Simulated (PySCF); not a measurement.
## Does the structure fit the spectrum?

A compound C₉H₈O gives the data below (simulated from a calculation) and was assigned the structure `C#C[C@@]12CC=C[C@@H]1[C@@H]2C=O`.

¹³C{¹H} NMR (computed): δ 196.4 (C), 144.7 (CH), 130.1 (CH), 107.7 (C), 101.3 (C), 78.6 (C), 73.0 (C), 34.1 (CH3), 6.7 (CH3).

¹H NMR (500 MHz, computed): δ 6.80 (d, 1H), 6.23 (d, 1H), 2.35 (s, 3H), 2.18 (s, 3H).

Level of theory: structure optimised with GFN2-xTB, σ from GIAO-PBE0/pcSseg-1, in PySCF 2.14 (single conformer, non-relativistic Hamiltonian, isolated molecule, averaged over atoms made equivalent by symmetry, fast rotation or ring inversion).

Referencing at the same level of theory: TMS for ¹H (31.72 ppm), ¹³C (186.93 ppm).

(1) Compare with the shifts computed for the proposed structure, pairing carbons in order of shift.

(2) Which isomer fits?

## Answers

(1) Structure with atom numbers: `[CH:1]#[C:2][C@@:3]12[CH2:4][CH:5]=[CH:6][C@@H:7]1[C@@H:8]2[CH:9]=[O:10]`; H(Xn) means a hydrogen on atom n.

```tsv
atom	computed for proposal	given list	difference
C9	204.9	196.4	+8.5
C5	142.2	144.7	-2.5
C6	136.1	130.1	+6.0
C2	89.7	107.7	-18.0
C1	76.6	101.3	-24.7
C7	48.7	78.6	-29.9
C4	44.5	73.0	-28.5
C8	38.8	34.1	+4.7
C3	30.6	6.7	+23.9
```

The rms difference is 19.3 ppm and the largest -29.9 ppm at C7 (three-membered-ring carbon). The carbon types in order of shift don't match either: CH, CH, CH, C, CH, CH, CH2, CH, C for the proposal against C, CH, CH, C, C, C, C, CH3, CH3 in the data. The proposal doesn't fit.

(2) `CC#CC#C/C=C\C(C)=O`.

- Carbon types of the structure: 5 × C, 2 × CH, 2 × CH3, which accounts for all hydrogens.
- δC 196.4: ketone carbonyl carbon; low-lying n→π* states of the double bond to the heteroatom give a large paramagnetic term (-253 ppm).
- δC 144.7: α carbon of a C=C–C=O unit; an sp2 carbon of a C=C bond.
- δC 130.1: β carbon of a C=C–C=O unit; conjugation with the carbonyl draws π density from the β position.
- δC 107.7, 101.3, 78.6, 73.0: alkyne carbon.

Other isomers checked: CC#Cc1cccc(O)c1 (rms 28.0 ppm); C#Cc1cccc(OC)c1 (rms 31.4 ppm).

The data come from this structure; uniqueness wasn't tested.

Shifts are as computed. Against solution values, carbons near 30 ppm lie about +3 ppm off and those near 130 ppm about +5 ppm. Of 1211 compounds with measured shifts, 218 miss one by over three times the rms of a fit or turn the order of signals round; such compounds aren't used in these exercises. Multiplicities follow the n + 1 count of equivalent neighbours, as no J values were calculated; m marks all less simple cases, F and P coupling included.

Cost: 4 timed runs behind this (PBE0/pcSseg-1 NMR shielding; inputs of 18 atoms) needed 27 s to 2.4 min of wall time each, on one thread of Intel Xeon 6975P-C or Intel Xeon at 2.5 GHz (where recorded). Some hosts were shared with other jobs.
